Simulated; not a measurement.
Rf2.5+, 101.5 electrons, occupied as [Rn] 5f14 6d(up 0.5, down 0.5) 7s(up 0.25, down 0.25) (fractional occupations, a model configuration).

Calculated with a radial shooting solver on a logarithmic mesh with Libxc functionals: scalar-relativistic Kohn-Sham, BLYP, spin-polarised, spherical densities, finite nucleus; Fermi nuclear charge, rms radius 5.95 fm (estimated from 0.836 A^(1/3) + 0.57 fm).

Energy parts (eV):
| part | energy |
|---|---|
| total | -1046581.72 |
| kinetic | 1308989.38 |
| electron-nucleus | -2719020.19 |
| Hartree | 379596.44 |
| exchange-correlation | -16147.34 |

Orbitals (lengths in bohr, moments of r in powers of bohr; <r^-3> diverges for s and p1/2; r(90%) holds 90 % of the orbital's charge):
| orbital | occ. | eigenvalue (eV) | <r^2> | <r^-3> | r(90%) |
|---|---|---|---|---|---|
| 1s | 2 | -157678.6 | 0.0001811 | - | 0.0211 |
| 2s | 2 | -31003.35 | 0.002660 | - | 0.0742 |
| 2p | 6 | -24436.33 | 0.002576 | 81680 | 0.0751 |
| 3s | 2 | -8140.087 | 0.01713 | - | 0.180 |
| 3p | 6 | -6365.405 | 0.01949 | 20820 | 0.194 |
| 3d | 10 | -5111.384 | 0.01645 | 2028 | 0.183 |
| 4s | 2 | -2233.512 | 0.07717 | - | 0.374 |
| 4p | 6 | -1657.079 | 0.09386 | 5831 | 0.414 |
| 4d | 10 | -1179.160 | 0.1013 | 529.8 | 0.437 |
| 4f | 14 | -708.4905 | 0.09406 | 123.3 | 0.436 |
| 5s | 2 | -545.2065 | 0.3083 | - | 0.739 |
| 5p | 6 | -357.9051 | 0.4036 | 1559 | 0.851 |
| 5d | 10 | -190.8969 | 0.5373 | 120.5 | 0.997 |
| 5f | 14 | -38.8849 | 1.056 | 16.41 | 1.47 |
| 6s | 2 | -98.6230 | 1.450 | - | 1.62 |
| 6p | 6 | -54.6490 | 2.349 | 243.9 | 2.09 |
| 6d | 1 | -21.2564 | 5.706 | 8.725 | 3.36 |
| 7s | 0.5 | -23.3511 | 8.742 | - | 3.99 |

The highest occupied level is 6d at -21.256 eV. The density falls to 0.001 e/bohr^3 at r = 3.83 bohr. Summed over all electrons, <r^2> = 53.65 bohr^2, which gives a Langevin (diamagnetic) susceptibility term of -42.5 x 10^-6 cm^3/mol.

Timing: the calculation behind this needed 0.48 s on one thread (processor not recorded).
